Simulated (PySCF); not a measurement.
One of the candidates below gave these computed data.

All candidates are C6H9FOSi.

| technique | computed result |
| --- | --- |
| Polarisability | 100.1 au [B3LYP/def2-SVPD] |
| Valence photoelectron | vertical ionisation energy: 9.16 eV [ΔSCF B3LYP/def2-SVPD] |
| Dipole | 2.13 D [B3LYP/def2-SVPD] |
| Rotational structure | rotational constants A, B, C: 2.472, 0.992, 0.804 GHz [PBE0-D3(BJ)/def2-SVP] |
| Triplet | lowest triplet excitation (Tamm–Dancoff): 5.26 eV [TDA B3LYP/def2-SVPD] |
| 13C NMR | chemical shifts (computed TMS as zero) by class: 83.1 (1 C), 79.8 (1 C), 74.8 (1 C), 65.6 (1 C), 64.5 (1 C), 6.7 (1 C) ppm [GIAO HF/pcSseg-1] |
| UV, first state | lowest singlet excitation: 6.14 eV (202 nm, f = 0.007) [TDDFT B3LYP/def2-SVPD] |

Electronic properties: PySCF, gas phase, density fitting. Levels stand in brackets. Isolated species at its PBE0-D3(BJ)/def2-SVP geometry (one conformer only). Each NMR value is the plain mean over a class of atoms that symmetry, rotation or inversion makes alike.

Problem. Which candidate is it?
A. `CC#C[Si@@H]1OCC[C@@H]1F`
B. `C[SiH](C)c1occc1F`
C. `C#C[C@@H]1COC[C@@H](F)[SiH2]1`
D. `CC#C[Si@@]1(F)CCCO1`

Solution. C. It is `C#C[C@@H]1COC[C@@H](F)[SiH2]1`. Numbering: `[CH:1]#[C:2][C@@H:3]1[CH2:4][O:5][CH2:6][C@@H:7]([F:8])[SiH2:9]1`. Its formula, C6H9FOSi, gives 3 degrees of unsaturation: 1 ring and 2 π bonds in the structure found. 6 carbons fall into 6 classes; from least to most shielded: alkyne carbon [C2] (83.1 ppm), terminal alkyne carbon [C1] (79.8 ppm), sp3 C–F carbon [C7] (74.8 ppm), ring sp3 carbon bound to oxygen [C6] (65.6 ppm), ring sp3 carbon bound to oxygen [C4] (64.5 ppm), ring sp3 carbon bound to silicon [C3] (6.7 ppm). The first electron is taken from the HOMO, whose largest Löwdin shares are 0.29 on the terminal alkyne carbon, 0.24 on the alkyne carbon, 0.12 on the sp3 carbon bound to silicon and 0.09 on the cyclic ether oxygen. The optimised geometry has point group C1 and is an asymmetric top.

The others, at the same levels:
- `CC#C[Si@@H]1OCC[C@@H]1F` fails: its computed 13C shifts are 117.6 (1 C), 81.7 (1 C), 76.1 (1 C), 59.5 (1 C), 34.4 (1 C), 4.4 (1 C) ppm, lowest singlet excitation is 5.57 eV (222 nm, f = 0.005) (against 6.14 eV) and lowest triplet excitation (Tamm–Dancoff) is 4.77 eV (against 5.26 eV).
- `C[SiH](C)c1occc1F` fails: it has 5 carbon classes against 6; its computed 13C shifts are 171.7 (1 C), 156.5 (1 C), 144.0 (1 C), 106.6 (1 C), -3.2 (2 C) ppm, lowest singlet excitation is 5.69 eV (218 nm, f = 0.309) (against 6.14 eV) and vertical ionisation energy is 8.59 eV (against 9.16 eV).
- `CC#C[Si@@]1(F)CCCO1` fails: its computed 13C shifts are 114.2 (1 C), 81.1 (1 C), 60.8 (1 C), 24.5 (1 C), 7.4 (1 C), 4.2 (1 C) ppm, lowest singlet excitation is 5.86 eV (212 nm, f = 0.000) (against 6.14 eV) and vertical ionisation energy is 9.55 eV (against 9.16 eV).

Each candidate is one conformer, not necessarily the lowest. The conformers computed, where there is a choice (atom-mapped SMILES and torsion angles):
- `[CH3:1][SiH:2]([CH3:3])[c:4]1[o:5][cH:6][cH:7][c:8]1[F:9]`: C1–Si2–C4–O5 60°

The conformers of `C#C[C@@H]1COC[C@@H](F)[SiH2]1`, `CC#C[Si@@H]1OCC[C@@H]1F` and `CC#C[Si@@]1(F)CCCO1` aren't listed.

Wall times with 18 atoms in the input: HF/pcSseg-1 NMR shielding (4 runs), 19 to 36 s each; PBE0-D3(BJ)/def2-SVP geometry optimisation, 5 min; TDDFT B3LYP/def2-SVPD (4 runs), 4.6 to 13 min each. They ran on one thread of Arm Neoverse N1 or Arm Neoverse V1. The times give a sense of scale, and aren't a controlled comparison. The hosts were shared, so the times are rough.
